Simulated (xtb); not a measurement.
(E)-1,1-difluorobut-2-ene (C4H6F2), SMILES C/C=C/C(F)F. All values are semi-empirical tight-binding results from xtb (GFN2-xTB unless named), good for trends rather than for accurate numbers. Coordinates come from a GFN2-xTB optimisation. Other conformers were not sampled.

```json
{
 "orbital_gap": "5.25 eV",
 "dipole_moment": "3.34 D",
 "zero_point_energy": "56.7 kcal/mol",
 "G − E(el) at 298.15 K (modified RRHO)": "37.2 kcal/mol",
 "static polarisability (D4 model)": "52.8 bohr³",
 "solvation energy, GFN2-xTB/ALPB(water)": "-3.0 kcal/mol",
 "solvation energy, GFN2-xTB/ALPB(octanol)": "-4.5 kcal/mol"
}
```

Computed IR lines (harmonic; lines under 4 % of the strongest left out, lines within 3 cm⁻¹ merged):
ν (cm⁻¹): 498 (w), 640 (w), 762 (w), 908 (m), 987 (w), 994 (m), 1006 (vs), 1122 (s), 1264 (m), 1277 (m), 1398 (w), 1468 (w), 1475 (w), 1732 (m), 2848 (m), 3009 (w), 3023 (w), 3048 (w), 3070 (w), 3089 (m) (against the strongest line: vs over 80 %, s over 45 %, m over 15 %, w over 4 %, vw less)
